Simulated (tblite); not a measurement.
Compound: C5H14OSi3.
Geometry (GFN2-xTB, Å), atoms numbered from 1 in this order:
```
atom  x, y, z in Å
C1     3.0256   -0.2335   -0.6375
O2     1.7852   -0.2985    0.0080
C3     1.2214    0.9588    0.3117
C4    -0.1948    0.7181    0.7072
C5    -0.8953    1.1333    1.7714
Si6   -2.4291    0.1626    1.2891
C7    -1.1016   -0.1643   -0.0965
Si8   -1.4842    0.5661   -1.8027
Si9   -0.4099   -1.9329   -0.2476
H10    3.7708    0.2778   -0.0150
H11    3.3409   -1.2611   -0.8087
H12    2.9494    0.2910   -1.5990
H13    1.2498    1.6109   -0.5792
H14    1.7870    1.4535    1.1177
H15   -0.5536    1.7762    2.5666
H16   -3.6222    0.9102    0.8912
H17   -2.7823   -0.9681    2.1446
H18   -0.3000    0.5760   -2.6719
H19   -2.5345   -0.2193   -2.4510
H20   -1.9300    1.9595   -1.6630
H21    0.2480   -2.3488    0.9876
H22   -1.5879   -2.8009   -0.4366
H23    0.4426   -2.1396   -1.4175
```

Computed values, GFN2-xTB/tblite, gas phase, harmonic and unscaled. Errors from tens to a few hundred cm⁻¹ against measured bands are possible. Modes of hydrogen on silicon can be 10 to 20 % off. One conformer, not necessarily the lowest.

Harmonic wavenumbers (cm⁻¹): 32.7, 59.0, 91.9, 124.2, 131.6, 142.2, 155.0, 181.5, 222.2, 236.8, 257.6, 323.4, 341.9, 434.7, 436.7, 470.5, 498.1, 510.9, 518.1, 540.4, 575.5, 593.0, 606.8, 758.4, 760.1, 763.9, 771.4, 780.9, 795.5, 814.0, 819.5, 839.7, 847.6, 905.1, 974.2, 975.0, 1003.0, 1107.3, 1122.5, 1136.3, 1161.4, 1187.0, 1256.9, 1317.5, 1405.1, 1469.0, 1472.5, 1489.7, 1624.6, 2155.6, 2195.9, 2214.7, 2250.9, 2258.6, 2262.3, 2276.4, 2286.7, 2812.1, 2858.4, 2892.4, 2916.8, 3028.3, 3067.6.

A = 1288, B = 759.4, C = 700.1 MHz; mass 174.035 u (most abundant isotopes); point group C1, symmetry number 1.

Question: What is the zero-point energy?

Answer: ½Σν̃ = 35260 cm⁻¹ = 421.80 kJ/mol.

Question: What is S at 350 K and 1 bar for an ideal gas of classical rigid rotors and harmonic oscillators?

Answer: Translation 176.53, rotation 129.74, vibration 219.93: S = 526.2 J/(mol K).

Question: And Cp and H(350 K) − H(0)?

Answer: Cp = 255.21 J/(mol K), of which vibrations give 221.95 (their classical limit is 63 R = 523.8); H(350 K) − H(0) = 51.92 kJ/mol without the zero-point energy, 40.28 from vibrations.

Question: How do the functions run with temperature in this model?

Answer: 
| T (K) | S (J/(mol K)) | Cp (J/(mol K)) | H − H(0) (kJ/mol) | G − H(0) (kJ/mol) | ln q(vib) |
| --- | --- | --- | --- | --- | --- |
| 150 | 366.2 | 134.5 | 12.45 | -42.49 | 4.62 |
| 250 | 450.1 | 198.6 | 29.14 | -83.39 | 8.63 |
| 298.15 | 487.5 | 227.2 | 39.40 | -105.97 | 10.55 |
| 400 | 561.9 | 279.4 | 65.29 | -159.46 | 14.58 |
| 600 | 690.3 | 354.1 | 129.16 | -285.05 | 22.15 |
| 900 | 848.5 | 424.6 | 246.89 | -516.76 | 32.44 |

q(vib) and H(0) count from the zero-point level.

Question: Blend soft modes into free rotors: weight 1/[1 + (100 cm⁻¹/ν̃)⁴] for the oscillator and the rest for a rotor with moment μB/(μ + B), μ = h/(8π²ν), B = 10⁻⁴⁴ kg m². What vibrational entropy results?

Answer: 203.76 J/(mol K) in place of 219.93, which changes −T·S at 350 K by +5.66 kJ/mol.

Hindered rotation and anharmonicity are outside this model. Other conformers, if any are populated, would add a mixing term that is left out. The structure is chiral; the term R ln 2 for an equal mix with its mirror image is left out.

Cost: the GFN2-xTB harmonic vibrations run behind this (23 atoms in its input) took 1.3 s of wall time on one thread of Arm Neoverse V2, with a peak memory of 0.17 GiB. The host was shared, so the time is rough.
